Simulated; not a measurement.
Ionisation ladder of rhodium, from Rh I to Rh XXII. Each ion is in the ground configuration listed by NIST, and IE = E(next ion) - E(this ion). Method: non-relativistic Kohn-Sham, LDA (Slater exchange, Perdew-Wang correlation), spin-unpolarised, spherical densities, point nucleus; relativity is left out, which matters for an element this heavy; computed with a radial shooting solver on a logarithmic mesh with Libxc functionals.

species       configuration  E (hartree)  IE, Delta-SCF (eV)  -e(HOMO) (eV)  HOMO  <r> HOMO (bohr)  IE, NIST (eV)       kind  error (eV)
Rh I           [Kr] 4d8 5s1  -4683.28263               7.273          4.209    5s             3.40          7.459       exp.      -0.186
Rh II              [Kr] 4d8  -4683.01537              20.036         14.043    4d             1.53         18.080  semi-emp.      +1.956
Rh III             [Kr] 4d7  -4682.27906              33.148         26.328    4d             1.43         31.060  semi-emp.      +2.088
Rh IV              [Kr] 4d6  -4681.06091              47.693         40.204    4d             1.36             42     theory      +5.693
Rh V               [Kr] 4d5  -4679.30822              63.444         55.382    4d             1.30             63     theory      +0.444
Rh VI              [Kr] 4d4  -4676.97670              80.250         71.681    4d             1.25             80     theory      +0.250
Rh VII             [Kr] 4d3  -4674.02757              98.008         88.977    4d             1.20             97     theory      +1.008
Rh VIII            [Kr] 4d2  -4670.42584              116.64         107.18    4d             1.16            115     theory        +1.5
Rh IX              [Kr] 4d1  -4666.13932              136.09         126.24    4d             1.13            135     theory        +1.1
Rh X                   [Kr]  -4661.13802              208.05         196.84    4p            0.988         207.51  semi-emp.        +0.5
Rh XI     [Ar] 3d10 4s2 4p5  -4653.49242              230.82         219.35    4p            0.972            228     theory        +2.8
Rh XII    [Ar] 3d10 4s2 4p4  -4645.01000              254.09         242.37    4p            0.956            252     theory        +2.0
Rh XIII   [Ar] 3d10 4s2 4p3  -4635.67244              277.81         265.88    4p            0.941            277     theory        +0.8
Rh XIV    [Ar] 3d10 4s2 4p2  -4625.46295              301.94         289.82    4p            0.926            306     theory        -4.1
Rh XV     [Ar] 3d10 4s2 4p1  -4614.36674              326.39         314.12    4p            0.913          331.6  semi-emp.        -5.2
Rh XVI        [Ar] 3d10 4s2  -4602.37217              383.79         371.14    4s            0.875          389.3     theory        -5.5
Rh XVII       [Ar] 3d10 4s1  -4588.26831              408.67         396.39    4s            0.864          416.0  semi-emp.        -7.3
Rh XVIII          [Ar] 3d10  -4573.24999              744.02         714.40    3d            0.360            739     theory        +5.0
Rh XIX             [Ar] 3d9  -4545.90771              804.35         773.91    3d            0.354            794     theory       +10.3
Rh XX              [Ar] 3d8  -4516.34855              866.29         835.05    3d            0.348            857     theory        +9.3
Rh XXI             [Ar] 3d7  -4484.51315              929.81         897.79    3d            0.342            921     theory        +8.8
Rh XXII            [Ar] 3d6  -4450.34313              994.91         962.10    3d            0.337            984     theory       +10.9

Reference values: NIST Atomic Spectra Database (exp. = measured, semi-emp. = semi-empirical, theory = theoretical value adopted there). The ionisation energy per charge of the ion left behind rises most, in proportion, at Rh XVIII ([Ar] 3d10), from 24.039 to 41.335 eV. Against the entries that are not theoretical the mean signed error is +2.0 % and the largest +10.8 %. Relativity is left out here, which matters for elements this heavy. Spin polarisation and multiplet splitting are left out, so open shells lie too high by an amount that depends on their filling.

Beside tabulated values, note that spin-unpolarised runs miss the spin-polarisation part of the exchange energy of open shells.

Timing: 23 timed runs behind this took 0.06 to 0.11 s of wall time each (median 0.08 s), on one thread (processor not recorded).
